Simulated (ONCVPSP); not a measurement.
# Scattering properties, ONCV potential for silver (Ag)

silver (Ag), optimised norm-conserving Vanderbilt (ONCV), made with ONCVPSP 4.0.1 (revPBE, scalar-relativistic). Core [Ar] 3d10, reference 4s2 4p6 4d10 5s0.5 5p0.5. Waves: 4s+5s: rc 1.80 bohr, ncon 4, nbas 8, qcut 5.8 1/bohr, 2 projectors; 4p+5p: rc 1.75 bohr, ncon 4, nbas 7, qcut 6.9 1/bohr, 2 projectors; 4d: rc 1.50 bohr, ncon 4, nbas 9, qcut 12.3 1/bohr, 2 projectors, debl 2 Ha; f scattering state at 0.09 Ha: rc 1.75 bohr, ncon 4, nbas 8, qcut 6.4 1/bohr, 2 projectors, debl 0.6 Ha. Local part: polynomial inside 1.05 bohr (lpopt 1, dvloc0 0 Ha). Core correction: Teter function, fcfact 4.25, rcfact 1.1.

The phase is arctan(r·R′/R) of the radial function R(r), unwrapped; energies in Ha, scanned from -5 to 5 Ha. A pole is an energy at which the radial function vanishes at the test radius. The pseudo phase is shifted by a multiple of π to meet the all-electron one at the reference energy, and phase errors are pseudo minus all-electron; the curves can meet again beyond the range given. Levels narrower than the energy grid can be missing from the lists of poles.

| channel | radius (bohr) | reference energy (Ha) | poles, all-electron | poles, pseudo | unbroken range about the reference energy with phases within 0.05 rad | phase error 1 Ha above the reference energy (rad) |
| --- | --- | --- | --- | --- | --- | --- |
| s | 1.83 | -0.19 | -3.42, 4.01 | -3.42, 3.67 | below 4.4 | -0.002 |
| p | 1.77 | -0.04 | -1.92 | -1.92 | the whole range | -0.001 |
| d | 1.53 | -0.31 | 1.01 | 1.01 | the whole range | +0.000 |
| f | 1.77 | 0.09 | 2.87 | 2.85 | below 4.0 | -0.000 |

Phases in the s channel:

| E (Ha) | all-electron | pseudo |
| --- | --- | --- |
| -4.96 | 1.301 | 1.301 |
| -4.48 | 1.251 | 1.251 |
| -4.00 | 1.095 | 1.094 |
| -3.52 | -1.412 | -1.412 |
| -3.04 | -1.748 | -1.748 |
| -2.56 | -1.834 | -1.834 |
| -2.08 | -1.904 | -1.905 |
| -1.60 | -1.991 | -1.991 |
| -1.12 | -2.123 | -2.123 |
| -0.64 | -2.363 | -2.363 |
| -0.16 | -2.857 | -2.857 |
| 0.32 | -3.603 | -3.604 |
| 0.80 | -4.103 | -4.105 |
| 1.28 | -4.344 | -4.348 |
| 1.76 | -4.475 | -4.479 |
| 2.24 | -4.556 | -4.562 |
| 2.72 | -4.612 | -4.622 |
| 3.20 | -4.655 | -4.669 |
| 3.68 | -4.691 | -4.713 |
| 4.16 | -4.722 | -4.760 |
| 4.64 | -4.752 | -4.829 |

Timing: the ONCVPSP run behind this took 8.3 s on one thread (processor not recorded).
